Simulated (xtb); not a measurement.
Here is a job for xtb.
```
$ xtb mol.xyz --gfn 2 --chrg -1 --uhf 1 --grad --json

# file mol.xyz
11

Cl     3.08799008    -0.39677225    -1.26569421
Si     1.47398113     0.29321702    -0.19461162
Cl     2.17933231     0.66766398     1.66884890
Cl     0.97661910     2.06905610    -1.02181231
C      0.10544345    -0.99510331    -0.21573527
Si    -1.63560367    -0.25343323     0.20330251
Cl    -2.05187644     0.25737694    -1.98728099
Cl    -1.20310332    -0.20377725     2.43948372
Cl    -2.91612256    -1.88424425     0.27626352
H      0.33616261    -1.78103735     0.50587682
H      0.05562643    -1.46347131    -1.19988467
```

Problem. What total energy does GFN2-xTB (xtb 6.7.1) give?

Solution. -34.3632 Eh

Problem. Give the partial charges in atom order at the level GFN2-xTB.

Solution. Cl1 -0.26, Si2 0.58, Cl3 -0.22, Cl4 -0.21, C5 -0.21, Si6 0.52, Cl7 -0.49, Cl8 -0.48, Cl9 -0.33, H10 0.04, H11 0.04
